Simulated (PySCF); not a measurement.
Al(F)3(OH2) (AlF₃H₂O), SMILES O.[F][Al]([F])[F] (of its parts, which are bonded in the computed structure), neutral, multiplicity 1. Atoms are numbered in the order given.

```xyz
7

Al     0.2420     0.1331     0.0000
F      1.6308    -0.7946     0.0000
F     -0.2084     0.8844    -1.4369
F     -0.2084     0.8844     1.4369
O     -1.3002    -1.0987     0.0000
H     -1.8347    -0.8538     0.7854
H     -1.8347    -0.8538    -0.7854
```

Geometry optimised at PBE-D3(BJ)/def2-SVP.

The numbers are results of B3LYP/pcSseg-1 (PySCF), not measurements.

GIAO shieldings, no solvent; atoms alike by connectivity are averaged. δ = σ(ref) − σ: ¹⁹F against CFCl3 (σ = 161.7 ppm); ¹⁷O against H2O (σ = 333.8 ppm); ¹H against TMS (σ = 31.68 ppm), references at their B3LYP-D3(BJ)/def2-TZVP geometries, non-relativistic.

```
nucleus       atoms  count  δ (ppm)
-------  ----------  -----  -------
¹⁹F      F2, F3, F4      3   -216.4
¹⁷O              O5      1     40.7
¹H           H6, H7      2     4.05
```
